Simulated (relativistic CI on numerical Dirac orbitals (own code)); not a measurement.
# Line list: Electric-dipole lines, Ds45+

Calculated at this level of theory: Dirac-Coulomb-Breit CI, orbitals from a KLI potential per configuration, a model potential for QED, unscaled Slater integrals (own radial code, finite nucleus).

Configurations in the expansion (outside the closed core [Kr] 4d10): 4f14.5s2.5p3, 4f14.5s.5p4, 4f14.5s2.5p2.5d, 4f14.5p5, 4f14.5s2.5p.5d2, 4f14.5s2.5p2.5f, 4f14.5s.5p3.5d, 4f14.5s2.5p2.5g, 4f14.5s2.5p.5f2, 4f14.5s.5p3.5f, 4f14.5p3.5d2, 4f12.5s2.5p5, 4f14.5s2.5p.5d.5f, 4f14.5s.5p3.5g, 4f14.5s2.5p2.6s, 4f14.5p4.5d. Levels of other configurations are missing.

```tsv
λ vac (Å)	Lower	Upper	A (s⁻¹)	E lower (eV)	E upper (eV)
29.783	4f14.5s2.5p2.5f 2F°_5/2 [14]	4f14.5s2.5p.5d.5f 2F_5/2 [173]	7.41e+12	408.885	825.180
29.870	4f14.5s2.5p2.5d 2D_3/2 [2]	4f14.5s2.5p.5d2 2D°_3/2 [47]	1.28e+13	163.329	578.406
29.913	4f14.5s2.5p2.5d 2G_7/2 [13]	4f14.5s2.5p.5d2 2G°_7/2 [161]	5.72e+12	398.336	812.813
29.946	4f14.5s2.5p2.5f 2F°_7/2 [18]	4f14.5s2.5p.5d.5f 2D_5/2 [177]	8.80e+12	422.353	836.372
30.028	4f14.5s2.5p2.5d 2D_5/2 [3]	4f14.5s2.5p.5d2 2P°_3/2 [60]	8.61e+12	210.061	622.960
30.036	4f14.5s2.5p3 2P°_3/2 [1]	4f14.5s2.5p2.5d 2P_1/2 [17]	7.68e+12	0.000	412.787
30.123	4f14.5s2.5p3 2P°_3/2 [1]	4f14.5s2.5p2.5d 2D_3/2 [16]	9.28e+12	0.000	411.587
30.200	4f14.5s2.5p3 2P°_3/2 [1]	4f14.5s2.5p2.5d 2D_5/2 [15]	7.32e+12	0.000	410.542
30.230	4f14.5s.5p4 2P_3/2 [9]	4f14.5s.5p3.5d 2F°_5/2 [125]	5.54e+12	355.164	765.297
30.238	4f14.5s2.5p3 4S°_3/2 [4]	4f14.5s2.5p2.5d 2D_3/2 [63]	5.08e+12	230.745	640.767
30.271	4f14.5s2.5p2.5d 2D_5/2 [3]	4f14.5s2.5p.5d2 2F°_7/2 [59]	8.02e+12	210.061	619.643
30.273	4f14.5s2.5p2.5f 2F°_7/2 [18]	4f14.5s2.5p.5d.5f 2G_9/2 [176]	7.64e+12	422.353	831.903
30.287	4f14.5s2.5p2.5f 2F°_7/2 [18]	4f14.5s2.5p.5d.5f 2F_7/2 [175]	8.53e+12	422.353	831.720
30.290	4f14.5s2.5p2.5d 2D_5/2 [3]	4f14.5s2.5p.5d2 4D°_5/2 [58]	8.59e+12	210.061	619.392
30.310	4f14.5s2.5p3 2P°_1/2 [6]	4f14.5s2.5p2.5d 2D_3/2 [74]	5.51e+12	241.374	650.433
30.322	4f14.5s2.5p2.5f 2F°_5/2 [14]	4f14.5s2.5p.5d.5f 2G_7/2 [167]	4.80e+12	408.885	817.783
30.333	4f14.5s.5p4 4P_5/2 [7]	4f14.5s.5p3.5d 4P°_3/2 [105]	6.05e+12	340.274	749.011
30.393	4f14.5s2.5p2.5d 2G_9/2 [20]	4f14.5s2.5p.5d2 2H°_11/2 [184]	5.66e+12	437.933	845.870
30.418	4f14.5s.5p4 4P_5/2 [7]	4f14.5s.5p3.5d 4D°_7/2 [102]	4.78e+12	340.274	747.879
30.431	4f14.5s2.5p3 2D°_5/2 [5]	4f14.5s2.5p2.5d 2F_7/2 [67]	5.33e+12	235.151	642.584
30.483	4f14.5s.5p4 4P_5/2 [7]	4f14.5s.5p3.5d 4P°_5/2 [101]	6.14e+12	340.274	747.003
30.492	4f14.5s2.5p3 2D°_5/2 [5]	4f14.5s2.5p2.5d 4D_5/2 [64]	3.36e+12	235.151	641.758
30.750	4f14.5s2.5p2.5d 2G_9/2 [20]	4f14.5s2.5p.5d2 4G°_9/2 [178]	4.70e+12	437.933	841.129
30.821	4f14.5s2.5p2.5d 2D_5/2 [15]	4f14.5s2.5p.5d2 2G°_7/2 [161]	6.19e+12	410.542	812.813
31.251	4f14.5s2.5p2.5d 2D_3/2 [2]	4f14.5s2.5p.5d2 4G°_5/2 [41]	2.64e+12	163.329	560.067
34.667	4f14.5s2.5p3 2D°_5/2 [5]	4f14.5s.5p4 2D_3/2 [50]	4.25e+12	235.151	592.799
34.886	4f14.5s2.5p2.5d 2D_3/2 [2]	4f14.5s.5p3.5d 2F°_5/2 [33]	3.99e+12	163.329	518.730
34.888	4f14.5s2.5p2.5d 2G_7/2 [13]	4f14.5s.5p3.5d 2G°_7/2 [112]	3.58e+12	398.336	753.716
34.909	4f14.5s2.5p3 2P°_3/2 [1]	4f14.5s.5p4 2P_3/2 [9]	3.53e+12	0.000	355.164
34.949	4f14.5s2.5p2.5d 2D_5/2 [15]	4f14.5s.5p3.5d 2F°_5/2 [125]	4.35e+12	410.542	765.297
35.538	4f14.5s2.5p2.5d 2D_5/2 [3]	4f14.5s.5p3.5d 4D°_7/2 [40]	2.25e+12	210.061	558.943
35.648	4f14.5s2.5p3 2D°_5/2 [5]	4f14.5s.5p4 2D_5/2 [48]	2.42e+12	235.151	582.955
49.863	4f14.5s2.5p2.5d 2G_7/2 [13]	4f14.5s2.5p2.5f 2H°_9/2 [69]	1.27e+12	398.336	646.985
50.303	4f14.5s2.5p2.5d 4F_5/2 [10]	4f14.5s2.5p2.5f 2G°_7/2 [61]	1.39e+12	393.699	640.172
50.491	4f14.5s2.5p2.5d 2D_3/2 [2]	4f14.5s2.5p2.5f 2F°_5/2 [14]	1.21e+12	163.329	408.885
51.741	4f14.5s2.5p2.5d 2D_5/2 [15]	4f14.5s2.5p2.5f 2F°_7/2 [73]	1.58e+12	410.542	650.167
56.269	4f14.5s2.5p3 4S°_3/2 [4]	4f14.5s2.5p2.5d 4P_5/2 [23]	1.66e+12	230.745	451.088
56.699	4f14.5s.5p4 4P_5/2 [7]	4f14.5s.5p3.5d 4D°_7/2 [40]	8.53e+11	340.274	558.943
56.795	4f14.5s2.5p2.5d 2G_9/2 [20]	4f14.5s2.5p2.5f 2H°_11/2 [80]	1.02e+12	437.933	656.233
56.838	4f14.5s2.5p2.5d 4P_5/2 [23]	4f14.5s2.5p2.5f 2F°_7/2 [86]	2.38e+12	451.088	669.225
57.199	4f14.5s2.5p2.5d 2F_7/2 [24]	4f14.5s2.5p2.5f 2G°_9/2 [85]	2.17e+12	451.716	668.476
57.250	4f14.5s2.5p3 2D°_5/2 [5]	4f14.5s2.5p2.5d 2F_7/2 [24]	1.53e+12	235.151	451.716
58.195	4f14.5s.5p4 2P_3/2 [9]	4f14.5s.5p3.5d 2D°_5/2 [44]	1.47e+12	355.164	568.215
58.403	4f14.5s2.5p2.5d 2D_5/2 [3]	4f14.5s2.5p2.5f 2F°_7/2 [18]	8.75e+11	210.061	422.353
59.023	4f14.5s2.5p3 2P°_3/2 [1]	4f14.5s2.5p2.5d 2D_5/2 [3]	8.05e+11	0.000	210.061
```

Terms are leading LS components. Brackets give the number of a level in order of energy, since labels repeat. The list gives strong lines, with weight on those to low levels, without lines whose two gauges differ by over a factor of 2.5, among the lowest 200 of 807 levels, so that lines to higher ones, which can be the strongest, are missing. Levels whose partners in the same complex of configurations lie outside the list can be far off, and so can their lines. Rates are taken at the computed energies, electric ones in the length gauge.

At this charge energies of transitions that change n are usually good to better than 1 %, and those within a shell (Δn = 0) to a few per cent.

LS names give the leading component of a level, which can be under half, so a name can repeat, a term be missing and a line seem to break the LS rules.

Cost: the run behind this took 2 s (wall time) on one thread (processor not recorded).
